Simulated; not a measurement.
The numbers below are computed, except where a source is named.
The rhodium ion Rh4+, 41 electrons, occupied as [Kr] 4d5 (the NIST ground configuration).

Level of theory: Dirac Kohn-Sham, Wu-Cohen GGA, spin-unpolarised, spherical densities, finite nucleus; open shells are shared between the two j in proportion to 2j + 1; Fermi nuclear charge, rms radius 4.4945 fm (a radial shooting solver on a logarithmic mesh with Libxc functionals).

Energy parts (hartree):
| part | energy |
|---|---|
| total | -4780.36001 |
| kinetic | 4983.78901 |
| electron-nucleus | -11493.43628 |
| Hartree | 1865.68261 |
| exchange-correlation | -136.39535 |

Orbitals (lengths in bohr, moments of r in powers of bohr; r(max) is where P^2 peaks):
| orbital | occ. | eigenvalue (hartree) | r(max) | small-component weight |
|---|---|---|---|---|
| 1s1/2 | 2 | -848.0423 | 0.02118 | 2.71e-02 |
| 2s1/2 | 2 | -124.6425 | 0.1199 | 5.62e-03 |
| 2p1/2 | 2 | -115.5808 | 0.09293 | 5.63e-03 |
| 2p3/2 | 4 | -110.2657 | 0.09701 | 5.42e-03 |
| 3s1/2 | 2 | -23.90550 | 0.3516 | 1.55e-03 |
| 3p1/2 | 2 | -20.35668 | 0.3382 | 1.50e-03 |
| 3p3/2 | 4 | -19.44166 | 0.3479 | 1.44e-03 |
| 3d3/2 | 4 | -13.14994 | 0.2896 | 1.33e-03 |
| 3d5/2 | 6 | -12.96938 | 0.2924 | 1.31e-03 |
| 4s1/2 | 2 | -4.95961 | 0.8771 | 3.90e-04 |
| 4p1/2 | 2 | -3.86072 | 0.9197 | 3.41e-04 |
| 4p3/2 | 4 | -3.70875 | 0.9434 | 3.27e-04 |
| 4d3/2 | 2 | -2.01752 | 1.085 | 2.19e-04 |
| 4d5/2 | 3 | -1.99765 | 1.094 | 2.16e-04 |

The highest occupied level is 4d5/2 at -54.359 eV. For comparison, the ionisation energy in NIST's Atomic Spectra Database is 63 eV (theoretical). In exact Kohn-Sham theory the highest level is minus the ionisation energy, but local and semilocal functionals leave it too shallow, through self-interaction and a potential that decays too fast; potentials with the right tail come closer. Summed over all electrons, <r^2> = 22.84 bohr^2, which gives a Langevin (diamagnetic) susceptibility term of -18.1 x 10^-6 cm^3/mol. The density falls to 0.001 e/bohr^3 at r = 2.97 bohr. The electron density at the nucleus is 1.209e+05 e/bohr^3.

Beside tabulated values, note that spin-unpolarised runs miss the spin-polarisation part of the exchange energy of open shells.

Cost: the calculation behind this needed 0.1 s (wall time) on one thread (processor not recorded).
